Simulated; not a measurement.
`O[SiH2][SiH2]Br` + `C=N` → `C=N[SiH2]Br` + `O[SiH3]` at 500 K and 1 bar (cleavage of the Si–Si bond).

Gas-phase electronic energies from the program, PBE0-D4/def2-TZVP geometries. CCSD(T)/CBS adds triple-zeta CCSD(T) − MP2 to the extrapolated MP2 energy (def2 sets, frozen cores). This one scheme is used for every species. For Br outer-core shells are correlated without core-valence functions, which leaves a few kJ/mol of doubt a bond. Scalar relativity is left out up to krypton. Each species was taken in one conformer, which may not be the lowest.

| species | CCSD(T)/CBS energy (Eh) | H − E (kJ/mol) | S (J/(mol·K)) |
| --- | --- | --- | --- |
| `O[SiH2][SiH2]Br` | -3229.74135 | 177.1 | 426.7 |
| `C=N` | -94.52360 | 124.2 | 249.5 |
| `C=N[SiH2]Br` | -2957.59030 | 166.0 | 378.4 |
| `O[SiH3]` | -366.69042 | 127.5 | 292.9 |

H − E and S are ideal-gas, rigid-rotor, harmonic terms from PBE0-D4/def2-TZVP, for one conformer and one mirror image of each species. 1 Eh = 2625.50 kJ/mol, R = 8.31446 J/(mol·K).

**Question.** By hand: ΔE, ΔH, ΔS and ΔG.

**Answer.** ΔE = (-2957.59030) + (-366.69042) − (-3229.74135) − (-94.52360) = -0.01577 Eh = -41.4 kJ/mol. Δ(H − E) = 166.0 + 127.5 − 177.1 − 124.2 = -7.8, so ΔH = -49.2 kJ/mol. ΔS = 378.4 + 292.9 − 426.7 − 249.5 = -4.9 J/(mol·K). ΔG = -49.2 − 500 × (-4.9)/1000 = -46.8 kJ/mol.

**Question.** By hand: the equilibrium constant, and the temperature at which ΔG would vanish if ΔH and ΔS stayed fixed.

**Answer.** log₁₀ K = −ΔG/(RT ln 10) = 4.9. ΔG = 0 at ΔH/ΔS = 10041 K, far beyond where these terms or the molecules hold.

The number of gas molecules stays the same, so ΔS is small and ΔH decides. A doubt of 5 kJ/mol in ΔE shifts log₁₀ K by 0.5 here. Other conformers and mirror images would add mixing entropy, several J/(mol·K) or more a flexible species. Modes under 60 cm⁻¹, often nearly free rotors, make the harmonic entropy too high. These are equilibria of isolated gas molecules and say nothing of rates. Largest T1 diagnostic: 0.012 (customary marks: 0.02 for closed shells, 0.045 for open ones).

Wall-clock times of runs on species here (5 to 9 atoms): PBE0-D4/def2-TZVP relaxation (4 runs), 6 to 28 s each; PBE0-D4/def2-TZVP vibrational analysis (4 runs), 11 s to 2 min each. They ran on 2 to 4 threads of Arm Neoverse V1 or Arm Neoverse V2 (where recorded). Some hosts were shared, so the times are rough. The program was a development build.
